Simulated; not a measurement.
# Molecular dynamics of BFH6N2O

Input file:

```yaml
crystal:
  periodic: [false, false, false]
  atoms:
    - { symbol: B, position_ang: [-0.002413, 0.189303, -0.03721] }
    - { symbol: O, position_ang: [0.101674, -0.445016, 1.409482] }
    - { symbol: H, position_ang: [-0.767573, -0.87982, 1.527728] }
    - { symbol: "N", position_ang: [1.216336, -0.005559, -0.76172] }
    - { symbol: H, position_ang: [2.08157, -0.123967, -0.23354] }
    - { symbol: H, position_ang: [1.36661, 0.527038, -1.61875] }
    - { symbol: "N", position_ang: [-1.323262, 0.06163, -0.635461] }
    - { symbol: H, position_ang: [-1.983923, 0.819598, -0.451581] }
    - { symbol: H, position_ang: [-1.352768, -0.205748, -1.620694] }
    - { symbol: F, position_ang: [-0.097267, 1.690764, 0.924159] }
    - { symbol: H, position_ang: [-0.02538, 0.69398, 1.625689] }
basis:
  gaussian: { orbitals: def2-SVP }
hamiltonian:
  xc: pbe
md:
  timestep: 0.5
  n_steps: 200
  ensemble: nve
  temperature: 300.0
  initial_velocities: maxwell_boltzmann
  seed: 10761
```

Run as:

```bash
$ dft run input.yaml --threads 2 --pin off --max-ram 3072MiB --backend cpu --events-out ev --progress --plain --runs-dir out
```

It starts at the highest image of a converged band. Of that band: The profile has 3 maxima (images 2, 4, 7) with wells between them (images 3, 6): this band takes more than one step, which may be the mechanism or a detour left from its start path. A vibrational analysis at the climbing image gives one clearly imaginary mode, 680i cm⁻¹: a first-order saddle point.

Output, in part (one step line in 7, the closing report, with atoms numbered from 0):

```
md step     0: t =     0.00 fs  T =   300.0 K  F+E_penalty+E_count = -8504.91254065 eV  E_kin = 0.349002 eV  conserved = -8504.56353866 eV  (27 SCF iters)
md step     7: t =     3.50 fs  T =   212.1 K  F+E_penalty+E_count = -8504.80957826 eV  E_kin = 0.246794 eV  conserved = -8504.56278399 eV  (31 SCF iters)
md step    14: t =     7.00 fs  T =   134.9 K  F+E_penalty+E_count = -8504.71892302 eV  E_kin = 0.156914 eV  conserved = -8504.56200861 eV  (31 SCF iters)
md step    21: t =    10.50 fs  T =   235.2 K  F+E_penalty+E_count = -8504.83646158 eV  E_kin = 0.273611 eV  conserved = -8504.56285080 eV  (31 SCF iters)
md step    28: t =    14.00 fs  T =   276.9 K  F+E_penalty+E_count = -8504.88550552 eV  E_kin = 0.322083 eV  conserved = -8504.56342283 eV  (31 SCF iters)
md step    35: t =    17.50 fs  T =   330.0 K  F+E_penalty+E_count = -8504.94731038 eV  E_kin = 0.383893 eV  conserved = -8504.56341714 eV  (29 SCF iters)
md step    42: t =    21.00 fs  T =   360.8 K  F+E_penalty+E_count = -8504.98166787 eV  E_kin = 0.419714 eV  conserved = -8504.56195362 eV  (29 SCF iters)
md step    49: t =    24.50 fs  T =   521.5 K  F+E_penalty+E_count = -8505.17064456 eV  E_kin = 0.606727 eV  conserved = -8504.56391714 eV  (29 SCF iters)
md step    56: t =    28.00 fs  T =   605.4 K  F+E_penalty+E_count = -8505.26869066 eV  E_kin = 0.704336 eV  conserved = -8504.56435498 eV  (29 SCF iters)
md step    63: t =    31.50 fs  T =   606.6 K  F+E_penalty+E_count = -8505.26790784 eV  E_kin = 0.705708 eV  conserved = -8504.56219937 eV  (28 SCF iters)
md step    70: t =    35.00 fs  T =   711.1 K  F+E_penalty+E_count = -8505.39032962 eV  E_kin = 0.827296 eV  conserved = -8504.56303392 eV  (29 SCF iters)
md step    77: t =    38.50 fs  T =   769.1 K  F+E_penalty+E_count = -8505.45893234 eV  E_kin = 0.894736 eV  conserved = -8504.56419625 eV  (28 SCF iters)
md step    84: t =    42.00 fs  T =   687.6 K  F+E_penalty+E_count = -8505.36288480 eV  E_kin = 0.799906 eV  conserved = -8504.56297857 eV  (29 SCF iters)
md step    91: t =    45.50 fs  T =   611.2 K  F+E_penalty+E_count = -8505.27269031 eV  E_kin = 0.711049 eV  conserved = -8504.56164113 eV  (29 SCF iters)
md step    98: t =    49.00 fs  T =   691.7 K  F+E_penalty+E_count = -8505.36775480 eV  E_kin = 0.804693 eV  conserved = -8504.56306183 eV  (29 SCF iters)
md step   105: t =    52.50 fs  T =   773.3 K  F+E_penalty+E_count = -8505.46383014 eV  E_kin = 0.899655 eV  conserved = -8504.56417548 eV  (29 SCF iters)
md step   112: t =    56.00 fs  T =   681.8 K  F+E_penalty+E_count = -8505.35622224 eV  E_kin = 0.793144 eV  conserved = -8504.56307850 eV  (29 SCF iters)
md step   119: t =    59.50 fs  T =   576.2 K  F+E_penalty+E_count = -8505.23196099 eV  E_kin = 0.670330 eV  conserved = -8504.56163139 eV  (29 SCF iters)
md step   126: t =    63.00 fs  T =   667.4 K  F+E_penalty+E_count = -8505.34050054 eV  E_kin = 0.776461 eV  conserved = -8504.56403942 eV  (29 SCF iters)
md step   133: t =    66.50 fs  T =   700.7 K  F+E_penalty+E_count = -8505.37978259 eV  E_kin = 0.815150 eV  conserved = -8504.56463271 eV  (29 SCF iters)
md step   140: t =    70.00 fs  T =   596.8 K  F+E_penalty+E_count = -8505.25731265 eV  E_kin = 0.694236 eV  conserved = -8504.56307694 eV  (28 SCF iters)
md step   147: t =    73.50 fs  T =   512.8 K  F+E_penalty+E_count = -8505.15834086 eV  E_kin = 0.596560 eV  conserved = -8504.56178098 eV  (29 SCF iters)
md step   154: t =    77.00 fs  T =   495.4 K  F+E_penalty+E_count = -8505.13874203 eV  E_kin = 0.576293 eV  conserved = -8504.56244857 eV  (28 SCF iters)
md step   161: t =    80.50 fs  T =   510.5 K  F+E_penalty+E_count = -8505.15847510 eV  E_kin = 0.593930 eV  conserved = -8504.56454507 eV  (28 SCF iters)
md step   168: t =    84.00 fs  T =   543.5 K  F+E_penalty+E_count = -8505.19674406 eV  E_kin = 0.632330 eV  conserved = -8504.56441387 eV  (28 SCF iters)
md step   175: t =    87.50 fs  T =   558.5 K  F+E_penalty+E_count = -8505.21299734 eV  E_kin = 0.649721 eV  conserved = -8504.56327606 eV  (28 SCF iters)
md step   182: t =    91.00 fs  T =   444.4 K  F+E_penalty+E_count = -8505.07915514 eV  E_kin = 0.516978 eV  conserved = -8504.56217689 eV  (29 SCF iters)
md step   189: t =    94.50 fs  T =   340.5 K  F+E_penalty+E_count = -8504.95806073 eV  E_kin = 0.396073 eV  conserved = -8504.56198779 eV  (29 SCF iters)
md step   196: t =    98.00 fs  T =   425.7 K  F+E_penalty+E_count = -8505.05927704 eV  E_kin = 0.495263 eV  conserved = -8504.56401451 eV  (28 SCF iters)
md step   200: t =   100.00 fs  T =   459.4 K  F+E_penalty+E_count = -8505.09785250 eV  E_kin = 0.534442 eV  conserved = -8504.56341034 eV  (28 SCF iters)
Total energy: -8505.09788795 eV, -312.5565824196 hartree
Atom 0 at    -0.001735    -0.531963    -0.256461 Å, force    -0.245058     1.043964     0.898229 eV/Å
Atom 1 at     0.105177    -0.611449     1.127551 Å, force    -0.008259    -0.200093     0.906420 eV/Å
Atom 2 at    -0.715758    -0.835065     1.608553 Å, force     0.208606     0.142764    -0.392518 eV/Å
Atom 3 at     1.236313    -0.401095    -0.958284 Å, force    -0.006811    -0.221235    -0.537956 eV/Å
Atom 4 at     2.169137    -0.234378    -0.557086 Å, force    -0.628910    -0.245348     0.046451 eV/Å
Atom 5 at     1.232012    -0.383598    -1.977415 Å, force     0.158694     0.145811     0.017302 eV/Å
Atom 6 at    -1.285110    -0.270918    -0.864383 Å, force     0.512091    -0.476838    -1.840858 eV/Å
Atom 7 at    -2.238349    -0.504145    -0.592441 Å, force     0.189390    -0.194321     0.536215 eV/Å
Atom 8 at    -1.235191    -0.362029    -1.898267 Å, force    -0.235070     0.280987     0.475607 eV/Å
Atom 9 at    -0.131515     2.841641     1.647836 Å, force    -0.067090     2.482187    -0.301371 eV/Å
Atom 10 at    -0.118450     1.952985     1.744492 Å, force     0.122417    -2.757878     0.192479 eV/Å
Dipole moment:    -0.254302    -0.543255    -0.301287 e Å
```

The run went to its last step. The conserved energy stayed within 0.21 meV per atom of its start (net change 0.012 meV per atom), so the integration is sound. The kinetic energy rose, since the run started high on the potential surface and went downhill. It ends in pieces (BH5N2O + FH), so much of that is their flight and rotation, not heat. A run of 0.1 ps of so small a system gives no equilibrium averages. The orbitals stay closed-shell, which can raise the energy where a bond breaks towards radicals; this wasn't checked here.

Between its relaxed ends the band would form B1–F10, O2–H11 and break B1–O2, F10–H11. These pairs go: B1–F10 1.79 → 3.88 Å, O2–H11 1.17 → 2.65 Å, B1–O2 1.58 → 1.39 Å, F10–H11 1.22 → 0.89 Å. In the last frame they stand as before the step (other bonds may differ from the relaxed reactants and products). It ends as BH5N2O + FH. Pairs count as bonded within 1.25 times the sum of covalent radii (0.12 Å more for H–H).

Last frame:

```xyz
11
Properties=species:S:1:pos:R:3
B -0.002 -0.532 -0.257
O 0.105 -0.611 1.128
H -0.716 -0.835 1.609
N 1.236 -0.401 -0.958
H 2.169 -0.234 -0.557
H 1.232 -0.384 -1.977
N -1.285 -0.271 -0.864
H -2.238 -0.504 -0.592
H -1.235 -0.362 -1.898
F -0.132 2.842 1.648
H -0.118 1.953 1.744
```

The run took 2.7 min on 2 threads of Intel(R) Xeon(R) 6975P-C (Granite Rapids), on a shared host, peak memory 0.15 GiB.
